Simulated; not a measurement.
A geometry relaxed with PBE0-D3(BJ)/def2-TZVP, charge 0, multiplicity 1:

```xyz
5

O      1.7785    -0.4191     0.3104
C      0.6712    -0.0577     0.0908
C     -0.6330    -0.0899    -0.3857
N     -0.2634     0.9818     0.2550
H     -1.5532    -0.4151    -0.8659
```

Task: Write the SMILES and the bond lengths and angles.

Result: `O=c1cn1`
Bonded distances (Å): O1–C2 1.185, C2–C3 1.389, C2–N4 1.408, C3–N4 1.302, C3–H5 1.088. Angles (°): O1–C2–C3 159.0, O1–C2–N4 145.5, C3–C2–N4 55.5, C2–C3–N4 63.0, C2–C3–H5 162.3, N4–C3–H5 134.7, C2–N4–C3 61.5.
